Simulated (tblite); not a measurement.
**Question.** Write Cartesian coordinates for InChI=1S/C4H11PSSi/c7-5-1-3-6-4-2-5/h1-4H2,7H3 as optimised with GFN2-xTB.

**Answer.** 
```xyz
18
C4H11PSSi angstrom
Si     2.5102   -1.0095   -0.0831
P      0.6415   -0.1299   -0.9460
C     -0.6175   -1.2490   -0.1409
C     -2.0125   -0.6539   -0.2401
S     -2.2180    0.7833    0.8581
C     -0.9783    1.8883    0.1124
C      0.4263    1.3166    0.2145
H      2.7005   -2.3119   -0.7178
H      3.6020   -0.0958   -0.4120
H      2.4444   -1.1839    1.3719
H     -0.5901   -2.2057   -0.6716
H     -0.3662   -1.4263    0.9090
H     -2.2359   -0.3305   -1.2590
H     -2.7697   -1.3680    0.0850
H     -1.2645    2.0579   -0.9279
H     -1.0641    2.8236    0.6663
H      1.1535    2.0803   -0.0782
H      0.6297    1.0206    1.2479
```

Orientation and origin are arbitrary. Atoms count from 1 in this order. The 6-membered ring P2–C3–C4–S5–C6–C7 has internal angles of 96.8° to 111.9°; it is puckered, 0.32 Å rms from its mean plane, widest ring torsion 72°. P2 (three-coordinate phosphorus) is pyramidal (angles 99.3°, 99.3° and 96.8°, sum 295.4°, 0.96 Å off the plane of its three neighbours). Si1 (SiH3 silicon) is distorted tetrahedral (angles from 106.9° to 113.1°).

Bonds between heavy atoms (Å): Si1–P2 2.238, P2–C3 1.867, C3–C4 1.520, C4–S5 1.820, S5–C6 1.820, C6–C7 1.520, P2–C7 1.867.

Computed geometry: GFN2-xTB, gas phase.

Point group: Cs (every atom within 0.08 Å of its image). Its GFN2-xTB frequencies are all real (lowest 75 cm⁻¹). One conformer, not necessarily the lowest (Si1–P2–C3–C4 164°, P2–C3–C4–S5 -72°, C3–C4–S5–C6 63°, C4–S5–C6–C7 -63°). 3 starts were optimised and ended at 0.00, 2.51 and 2.82 kcal/mol (GFN2-xTB); the lowest of these is shown.

On one thread of an Arm Neoverse V1, shared host with 32 logical CPUs at a one-minute load of 8.7, this took 0.27 s of wall time. These figures are those of the optimisation.
